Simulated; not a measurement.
Two members of one family (Oligo(ethylene)), computed with an electronic-structure code in the gas phase. Binding counts from free atoms in the multiplicity of their measured ground term, without zero-point energy. The structures are stationary points that may keep the symmetry of their start.

First: CCCCCCCCCC (singlet, charge 0, PBE-D4/def2-SVP geometry).

| atom | x (Å) | y (Å) | z (Å) |
| --- | --- | --- | --- |
| C1 | -1.226 | -3.272 | 4.086 |
| C2 | -0.804 | -2.761 | 2.708 |
| C3 | -0.963 | -1.247 | 2.541 |
| C4 | -0.546 | -0.725 | 1.162 |
| C5 | -0.699 | 0.792 | 1.010 |
| C6 | -0.363 | 1.339 | -0.384 |
| C7 | 1.103 | 1.166 | -0.800 |
| C8 | 1.478 | 1.855 | -2.119 |
| C9 | 0.776 | 1.298 | -3.364 |
| C10 | 1.233 | 1.964 | -4.662 |
| H11 | -0.627 | -2.799 | 4.893 |
| H12 | -1.099 | -4.370 | 4.175 |
| H13 | -2.293 | -3.041 | 4.293 |
| H14 | -1.395 | -3.279 | 1.918 |
| H15 | 0.257 | -3.039 | 2.514 |
| H16 | -0.370 | -0.726 | 3.326 |
| H17 | -2.024 | -0.965 | 2.736 |
| H18 | 0.509 | -1.022 | 0.968 |
| H19 | -1.150 | -1.235 | 0.377 |
| H20 | -0.060 | 1.301 | 1.768 |
| H21 | -1.746 | 1.072 | 1.265 |
| H22 | -1.029 | 0.853 | -1.132 |
| H23 | -0.615 | 2.422 | -0.416 |
| H24 | 1.350 | 0.083 | -0.877 |
| H25 | 1.753 | 1.564 | 0.012 |
| H26 | 2.579 | 1.777 | -2.267 |
| H27 | 1.265 | 2.946 | -2.038 |
| H28 | 0.956 | 0.201 | -3.420 |
| H29 | -0.324 | 1.415 | -3.258 |
| H30 | 2.324 | 1.830 | -4.822 |
| H31 | 0.711 | 1.546 | -5.547 |
| H32 | 1.038 | 3.057 | -4.646 |

```json
{"level": "PBE-D4/def2-SVP", "HOMO (eV)": "-7.13", "LUMO (eV)": "0.98", "gap (eV)": "8.11", "binding per atom (eV)": "4.26"}
{"level": "PBE-D4/def2-TZVP", "HOMO (eV)": "-7.19", "LUMO (eV)": "0.39", "gap (eV)": "7.58", "binding per atom (eV)": "4.22"}
{"level": "r2SCAN-D4/def2-TZVP", "HOMO (eV)": "-7.47", "LUMO (eV)": "1.08", "gap (eV)": "8.54", "binding per atom (eV)": "4.15"}
{"level": "PBE0-D4/def2-SVP", "HOMO (eV)": "-8.52", "LUMO (eV)": "1.83", "gap (eV)": "10.35", "binding per atom (eV)": "4.23"}
{"level": "PBE0-D4/def2-TZVP", "HOMO (eV)": "-8.53", "LUMO (eV)": "1.18", "gap (eV)": "9.71", "binding per atom (eV)": "4.18"}
```

Second: CCCCCCCCCCCC (singlet, charge 0, PBE-D4/def2-SVP geometry).

```xyz
38

C    -3.683    3.474   -0.576
C    -3.505    3.466    0.944
C    -3.724    2.095    1.603
C    -2.802    0.966    1.116
C    -1.307    1.228    1.336
C    -0.391    0.040    1.010
C    -0.369   -0.362   -0.470
C     0.548   -1.549   -0.797
C     2.044   -1.289   -0.591
C     2.932   -2.468   -0.997
C     4.430   -2.218   -0.793
C     5.309   -3.398   -1.207
H    -3.588    4.498   -0.990
H    -2.928    2.843   -1.087
H    -4.684    3.089   -0.868
H    -4.214    4.190    1.400
H    -2.492    3.848    1.199
H    -4.780    1.785    1.444
H    -3.604    2.206    2.704
H    -2.997    0.768    0.039
H    -3.082    0.028    1.643
H    -0.985    2.106    0.731
H    -1.150    1.523    2.397
H    -0.700   -0.840    1.620
H     0.640    0.288    1.340
H    -0.064    0.518   -1.081
H    -1.401   -0.612   -0.799
H     0.382   -1.851   -1.855
H     0.242   -2.429   -0.186
H     2.245   -1.035    0.473
H     2.341   -0.387   -1.174
H     2.744   -2.722   -2.065
H     2.630   -3.373   -0.420
H     4.615   -1.969    0.276
H     4.728   -1.311   -1.366
H     6.386   -3.187   -1.048
H     5.173   -3.647   -2.280
H     5.059   -4.311   -0.625
```

**Question.** Estimate the same table for the second.

**Answer.** 
| level | HOMO (eV) | LUMO (eV) | gap (eV) | binding per atom (eV) |
| --- | --- | --- | --- | --- |
| PBE-D4/def2-SVP | -6.97 | 0.81 | 7.78 | 4.28 |
| PBE-D4/def2-TZVP | -7.01 | 0.31 | 7.32 | 4.24 |
| r2SCAN-D4/def2-TZVP | -7.29 | 0.95 | 8.24 | 4.17 |
| PBE0-D4/def2-SVP | -8.34 | 1.67 | 10.01 | 4.24 |
| PBE0-D4/def2-TZVP | -8.34 | 1.11 | 9.45 | 4.19 |

Wall time of the runs with 32 to 38 atoms in the input: PBE-D4/def2-SVP single point (4 runs), 4.4 to 40 s each; PBE-D4/def2-SVP relaxation (2 runs), 16 to 21 s each; PBE-D4/def2-TZVP single point (4 runs), 10 to 66 s each; r2SCAN-D4/def2-TZVP single point (2 runs), 19 to 26 s each; PBE0-D4/def2-SVP single point (5 runs), 8 s to 2.9 min each; PBE0-D4/def2-TZVP single point (5 runs), 19 s to 4.3 min each. They ran on 4 threads of Arm Neoverse V1. Launch command of the longest: `dft run in.yaml --threads 4 --pin off --events-out ev --progress --plain --max-ram 9574MiB`. Each time covers all that its run computed. The hosts were shared, and the program was a development build.
